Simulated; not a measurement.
All-electron atom: the iridium ion Ir40+ in [Ar] 3d10 4s2 4p4 4d3 (not the ground configuration). Method: scalar-relativistic Kohn-Sham, TASK exchange with Perdew-Wang LDA correlation, spin-polarised, spherical densities, finite nucleus; open shells are filled with parallel spins first (spin-orbit coupling, left out, can overturn this in heavy ions); meta-GGA in the generalised Kohn-Sham scheme; Fermi nuclear charge, rms radius 5.4032 fm; computed with a radial shooting solver on a logarithmic mesh with Libxc functionals.

Radial electron density D(r) = 4 pi r^2 rho(r):

r (bohr),D(r) (e/bohr),spin D(r)
0.001703,19.98,-0.000577
0.001921,23.56,-0.000519
0.002165,27.66,-0.000373
0.002442,32.32,-0.0000864
0.002753,37.55,0.000419
0.003104,43.36,0.00126
0.0035,49.73,0.00259
0.003946,56.58,0.00466
0.004449,63.82,0.00780
0.005016,71.28,0.0125
0.005656,78.75,0.0194
0.006377,85.95,0.0294
0.00719,92.55,0.0439
0.008106,98.21,0.0643
0.00914,102.6,0.0928
0.01031,105.3,0.132
0.01162,106.3,0.186
0.0131,105.5,0.257
0.01477,103.1,0.350
0.01665,99.89,0.468
0.01878,96.59,0.612
0.02117,94.33,0.783
0.02387,94.25,0.976
0.02691,97.25,1.18
0.03059,104.2,1.39
0.03449,113.8,1.57
0.03889,124.8,1.71
0.04384,134.8,1.79
0.04943,141.3,1.83
0.05574,142.2,1.89
0.06284,137.0,2.05
0.07085,127.1,2.42
0.07989,116.2,3.09
0.09007,108.5,4.05
0.1016,107.2,5.14
0.1145,112.5,5.98
0.1291,120.8,6.11
0.1456,125.9,5.19
0.1641,122.0,3.30
0.1851,107.4,1.19
0.2086,85.47,0.131
0.2352,63.42,1.33
0.2652,47.72,5.15
0.2991,40.42,10.6
0.3372,38.35,15.4
0.3802,36.19,17.4
0.4286,30.50,16.0
0.4833,21.72,11.9
0.5449,12.71,7.22
0.6144,5.979,3.52
0.6927,2.220,1.35
0.781,0.6376,0.403
0.8806,0.1388,0.0916
0.9929,0.02226,0.0154
1.119,0.002542,0.00184
1.262,0.0001990,0.000151

D(r) has 3 maxima, at r = 0.0116, 0.0536, 0.148 bohr, and minima at 0.0226, 0.0976 bohr, inside which lie 1.89, 11.04 electrons.

Cost: the calculation behind this took 0.23 s on one thread (processor not recorded).
